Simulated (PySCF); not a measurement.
Isomers C$_{4}$H$_{7}$N$_{2}$P:

A. SMILES c1n[nH]c(CC)p1
B. SMILES CC1=NNC(C)=P1
C. SMILES c1pc(C)n(C)n1

Spectrum 1. 13C{1H} NMR (computed): δ 183.1 (C), 181.4 (C), 21.1 (CH3), 17.8 (CH3).

Spectrum 2. 13C{1H} NMR (computed): δ 186.5 (C), 167.8 (CH), 26.9 (CH2), 23.0 (CH3).

Spectrum 3. 13C{1H} NMR (computed): δ 176.8 (C), 164.9 (CH), 40.1 (CH3), 17.4 (CH3).

All values are calculated (PySCF 2.14): GFN2-xTB geometry, σ from GIAO-PBE0/pcSseg-1. Non-relativistic, averaged over atoms made equivalent by symmetry, fast rotation or ring inversion, single conformer, no solvent.

Chemical shifts δ = σref − σ; 13C (σref 186.93) against TMS, all at this level. Splittings of carbon signals by F and P are missing where no couplings were computed. Shifts are as computed. Against solution values, carbons near 30 ppm lie about +3 ppm off and those near 130 ppm about +5 ppm. Of 1211 compounds with measured shifts, 218 miss one by over three times the rms of a fit or turn the order of signals round; such compounds aren't used in these exercises.

Task: Match each spectrum to its structure.

Result: 1–B, 2–A, 3–C.

- Spectrum 1 (B): 4 13C signals; δC 21.1 is a methyl carbon on an aromatic ring; δC 17.8 is a methyl carbon on an aromatic ring.
- Spectrum 2 (A): 4 13C signals; δC 167.8 is an aromatic CH next to a ring nitrogen; δC 26.9 is an sp3 CH2 on an aromatic ring.
- Spectrum 3 (C): 4 13C signals; δC 164.9 is an aromatic CH next to a ring nitrogen; δC 40.1 is a methyl carbon bonded to N.

Run times: 3 timed runs behind this (PBE0/pcSseg-1 NMR shielding; inputs of 14 atoms) needed 16 to 67 s of wall time each, on one thread of Arm Neoverse V1 (where recorded). Some hosts were shared with other jobs, which can slow a run.
